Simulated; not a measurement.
Values are calculated unless marked as measured or tabulated.
Species: Cf LXXIV. Configuration: [Ar] 3d7 (the NIST ground configuration). Level of theory: scalar-relativistic Kohn-Sham, LB94 model potential, spin-polarised, spherical densities, finite nucleus; open shells are filled with parallel spins first (spin-orbit coupling, left out, can overturn this in heavy ions); Fermi nuclear charge, rms radius 5.84 fm (estimated from 0.836 A^(1/3) + 0.57 fm) (a radial shooting solver on a logarithmic mesh with Libxc functionals).

Unscreened Slater integrals over Kohn-Sham orbitals (cm^-1). They are taken over the spin-up orbitals.

| integral | value |
|---|---|
| F0(3d,3d) | 1633600 |
| F2(3d,3d) | 841760 |
| F4(3d,3d) | 543890 |
| F0(3d,3p) | 1526800 |
| F2(3d,3p) | 732850 |
| G1(3d,3p) | 789160 |
| G3(3d,3p) | 526460 |
| F0(3d,3s) | 1554200 |
| G2(3d,3s) | 657220 |
| F0(3p,3p) | 1467200 |
| F2(3p,3p) | 729380 |
| F0(3p,3s) | 1486800 |
| G1(3p,3s) | 969370 |
| F0(3s,3s) | 1510500 |

Derived for the open shells (J is the average intra-shell exchange parameter used in DFT+U). 3d: Racah B = F2/49 - 5 F4/441 = 11010 cm^-1, C = 35 F4/441 = 43170 cm^-1, C/B = 3.92, F4/F2 = 0.646, J = (F2 + F4)/14 = 98980 cm^-1.

Run time: the calculation behind this needed 0.17 s on one thread (processor not recorded).
